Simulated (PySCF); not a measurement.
PySCF input (HF/def2-TZVPD):

```python
from pyscf import gto, scf, dft

mol = gto.M(
    atom='''
    Se   -0.00812663   -0.28330172    0.07847759
    F     1.93385004   -0.25006775    0.02401380
    F     0.04141530    1.44377429   -0.39994083
    F    -1.94456472   -0.12345560    0.07945614
    ''',
    basis='def2-tzvpd',
    charge=-1,
    spin=0,
    verbose=4,
)

mf = scf.RHF(mol).density_fit(auxbasis='def2-universal-jkfit')
mf.conv_tol = 1e-9
mf.max_cycle = 100
mf.max_memory = 1500
mf.kernel()
if not mf.converged:
    mf = mf.newton()
    mf.kernel(mf.make_rdm1())
mf.analyze()
```

Output:

```
PySCF version 2.14.0

[INPUT] verbose = 4
[INPUT] num. atoms = 4
[INPUT] num. electrons = 62
[INPUT] charge = -1
[INPUT] spin (= nelec alpha-beta = 2S) = 0
[INPUT] symmetry False subgroup None
[INPUT] Mole.unit = angstrom
[INPUT] Symbol           X                Y                Z      unit          X                Y                Z       unit  Magmom
[INPUT]  1 Se    -0.008126630000  -0.283301720000   0.078477590000 AA   -0.015357105016  -0.535362661418   0.148301152016 Bohr   0.0
[INPUT]  2 F      1.933850040000  -0.250067750000   0.024013800000 AA    3.654446941579  -0.472559560086   0.045379505210 Bohr   0.0
[INPUT]  3 F      0.041415300000   1.443774290000  -0.399940830000 AA    0.078263574367   2.728337993788  -0.755778634731 Bohr   0.0
[INPUT]  4 F     -1.944564720000  -0.123455600000   0.079456140000 AA   -3.674694752292  -0.233297272544   0.150150343515 Bohr   0.0

nuclear repulsion = 301.335783628405
number of shells = 61
number of NR pGTOs = 277
number of NR cGTOs = 177
basis = def2-tzvpd
ecp = {}

******** <class 'pyscf.df.df_jk.DFRHF'> ********
method = DFRHF
initial guess = minao
damping factor = 0
level_shift factor = 0
DIIS = <class 'pyscf.scf.diis.CDIIS'>
diis_start_cycle = 1
diis_space = 8
diis_damp = 0
SCF conv_tol = 1e-09
SCF conv_tol_grad = None
SCF max_cycles = 100
direct_scf = False
Set gradient conv threshold to 3.16228e-05
Initial guess from minao.
******** <class 'pyscf.df.df.DF'> ********
auxbasis = def2-universal-jkfit
init E= -2696.96050109786
  HOMO = -0.228306254176971  LUMO = -0.0657168290057728  gap/eV = 4.42428
cycle= 1 E= -2698.17161882965  delta_E= -1.21  |g|= 0.862  |ddm|= 1.72
  HOMO = -0.170992767434972  LUMO = 0.167524818192507  gap/eV = 9.21153
cycle= 2 E= -2698.23425614066  delta_E= -0.0626  |g|= 0.685  |ddm|= 0.776
  HOMO = -0.163670803958702  LUMO = 0.173960410627508  gap/eV = 9.18741
cycle= 3 E= -2698.29771677812  delta_E= -0.0635  |g|= 0.0365  |ddm|= 0.281
  HOMO = -0.162012929089663  LUMO = 0.175231154826725  gap/eV = 9.17688
cycle= 4 E= -2698.29836187802  delta_E= -0.000645  |g|= 0.0102  |ddm|= 0.0543
  HOMO = -0.164564300809467  LUMO = 0.175140752195161  gap/eV = 9.24385
cycle= 5 E= -2698.2984132888  delta_E= -5.14e-05  |g|= 0.00388  |ddm|= 0.0156
  HOMO = -0.164291055826489  LUMO = 0.175164862254096  gap/eV = 9.23707
cycle= 6 E= -2698.29841899519  delta_E= -5.71e-06  |g|= 0.00158  |ddm|= 0.00461
  HOMO = -0.164157096734627  LUMO = 0.17518821669797  gap/eV = 9.23406
cycle= 7 E= -2698.29842044351  delta_E= -1.45e-06  |g|= 0.000589  |ddm|= 0.00267
  HOMO = -0.164146379414682  LUMO = 0.175204584119247  gap/eV = 9.23421
cycle= 8 E= -2698.2984206551  delta_E= -2.12e-07  |g|= 0.000187  |ddm|= 0.00103
  HOMO = -0.164128200121169  LUMO = 0.175206911877098  gap/eV = 9.23378
cycle= 9 E= -2698.29842067319  delta_E= -1.81e-08  |g|= 5.23e-05  |ddm|= 0.000291
  HOMO = -0.164123890419638  LUMO = 0.175207402638058  gap/eV = 9.23367
cycle= 10 E= -2698.29842067504  delta_E= -1.85e-09  |g|= 1.3e-05  |ddm|= 0.000109
[...]
cycle= 11 E= -2698.29842067518  delta_E= -1.38e-10  |g|= 3.44e-06  |ddm|= 3.22e-05
  HOMO = -0.164123264559592  LUMO = 0.175207669196933  gap/eV = 9.23367
Extra cycle  E= -2698.29842067518  delta_E= 1.82e-12  |g|= 1.82e-06  |ddm|= 4.4e-06
converged SCF energy = -2698.29842067518
**** SCF Summaries ****
Total Energy =                       -2698.298420675175748
Nuclear Repulsion Energy =             301.335783628405466
One-electron Energy =                -4376.466226977998303
Two-electron Energy =                 1376.832022674416976
Two-electron Coulomb Energy =         1492.837036748166611
DFT Exchange-Correlation Energy =     -116.005014073749635
HOMO-LUMO gap [eV] =                     9.233665026975844
**** MO energy ****
MO #1   energy= -460.746967172529  occ= 2
MO #2   energy= -60.5428776281228  occ= 2
MO #3   energy= -54.1447168467829  occ= 2
MO #4   energy= -54.1436444203599  occ= 2
MO #5   energy= -54.140645455416   occ= 2
MO #6   energy= -26.1019960310913  occ= 2
MO #7   energy= -26.023472029002   occ= 2
MO #8   energy= -26.0234673438622  occ= 2
MO #9   energy= -8.80447933164386  occ= 2
MO #10  energy= -6.53850579408887  occ= 2
MO #11  energy= -6.53656038993876  occ= 2
MO #12  energy= -6.52402440845975  occ= 2
MO #13  energy= -2.53615780588244  occ= 2
MO #14  energy= -2.53311807147444  occ= 2
MO #15  energy= -2.51662860250262  occ= 2
MO #16  energy= -2.51406539378577  occ= 2
MO #17  energy= -2.51020686529629  occ= 2
MO #18  energy= -1.38074054718584  occ= 2
MO #19  energy= -1.29322068147128  occ= 2
MO #20  energy= -1.2928753998858   occ= 2
MO #21  energy= -0.711842191139951 occ= 2
MO #22  energy= -0.488511341094388 occ= 2
MO #23  energy= -0.475396345903326 occ= 2
MO #24  energy= -0.463981830118272 occ= 2
MO #25  energy= -0.4305668937456   occ= 2
MO #26  energy= -0.396280655853735 occ= 2
MO #27  energy= -0.388642440531616 occ= 2
MO #28  energy= -0.375984869598484 occ= 2
MO #29  energy= -0.371745281357881 occ= 2
MO #30  energy= -0.285648262658086 occ= 2
MO #31  energy= -0.164123264559592 occ= 2
MO #32  energy= 0.175207669196933  occ= 0
MO #33  energy= 0.189044255955522  occ= 0
MO #34  energy= 0.193468449397542  occ= 0
MO #35  energy= 0.216892789481267  occ= 0
MO #36  energy= 0.265605525239777  occ= 0
MO #37  energy= 0.277882869547479  occ= 0
MO #38  energy= 0.309433990352555  occ= 0
MO #39  energy= 0.316317140494443  occ= 0
MO #40  energy= 0.32927718292553   occ= 0
MO #41  energy= 0.333022940767282  occ= 0
MO #42  energy= 0.340196669244368  occ= 0
MO #43  energy= 0.352727125380757  occ= 0
MO #44  energy= 0.374786801003299  occ= 0
MO #45  energy= 0.378947424454906  occ= 0
MO #46  energy= 0.386480775118313  occ= 0
MO #47  energy= 0.394557778415776  occ= 0
MO #48  energy= 0.415713563693452  occ= 0
MO #49  energy= 0.469561920730738  occ= 0
MO #50  energy= 0.483103618863304  occ= 0
MO #51  energy= 0.487809335938454  occ= 0
MO #52  energy= 0.523259243650656  occ= 0
MO #53  energy= 0.564343081571278  occ= 0
MO #54  energy= 0.582505836968218  occ= 0
MO #55  energy= 0.607489150165411  occ= 0
MO #56  energy= 0.647410590416098  occ= 0
MO #57  energy= 0.70880860480189   occ= 0
MO #58  energy= 0.72548855363446   occ= 0
MO #59  energy= 0.728097206878799  occ= 0
MO #60  energy= 0.760995724928986  occ= 0
MO #61  energy= 0.781659517590576  occ= 0
MO #62  energy= 0.802178789698014  occ= 0
MO #63  energy= 0.842589437609811  occ= 0
MO #64  energy= 0.865322556711171  occ= 0
MO #65  energy= 0.891004585312734  occ= 0
MO #66  energy= 0.908984680656274  occ= 0
MO #67  energy= 0.928301859765525  occ= 0
MO #68  energy= 0.954969372070308  occ= 0
MO #69  energy= 0.97478849670082   occ= 0
MO #70  energy= 0.978483997730909  occ= 0
MO #71  energy= 0.98199510516363   occ= 0
MO #72  energy= 0.991280272946921  occ= 0
MO #73  energy= 0.992725995460908  occ= 0
MO #74  energy= 0.996154302365433  occ= 0
MO #75  energy= 1.00918960565411   occ= 0
MO #76  energy= 1.04116233530604   occ= 0
MO #77  energy= 1.06138259996896   occ= 0
MO #78  energy= 1.15102818772949   occ= 0
MO #79  energy= 1.18967688681051   occ= 0
MO #80  energy= 1.26319868128971   occ= 0
MO #81  energy= 1.28911614814839   occ= 0
MO #82  energy= 1.33417417489223   occ= 0
MO #83  energy= 1.40216896759087   occ= 0
MO #84  energy= 1.41112430213768   occ= 0
MO #85  energy= 1.43648109804014   occ= 0
MO #86  energy= 1.46742310432141   occ= 0
MO #87  energy= 1.51041245308346   occ= 0
MO #88  energy= 1.61600117846101   occ= 0
MO #89  energy= 1.67337023720005   occ= 0
MO #90  energy= 1.68697624980429   occ= 0
MO #91  energy= 1.72250585188561   occ= 0
MO #92  energy= 1.76891298905865   occ= 0
MO #93  energy= 1.78417879030666   occ= 0
MO #94  energy= 1.78697738731611   occ= 0
MO #95  energy= 1.84435132541155   occ= 0
MO #96  energy= 1.89156785292795   occ= 0
MO #97  energy= 1.93282510497641   occ= 0
MO #98  energy= 1.94242198040397   occ= 0
MO #99  energy= 1.96791097605214   occ= 0
MO #100 energy= 2.00608151481427   occ= 0
MO #101 energy= 2.01688148035345   occ= 0
MO #102 energy= 2.03926182357819   occ= 0
MO #103 energy= 2.09915032396792   occ= 0
MO #104 energy= 2.42132185776522   occ= 0
MO #105 energy= 2.45538687524927   occ= 0
MO #106 energy= 2.76390452391262   occ= 0
MO #107 energy= 2.78428922243526   occ= 0
[...]
```
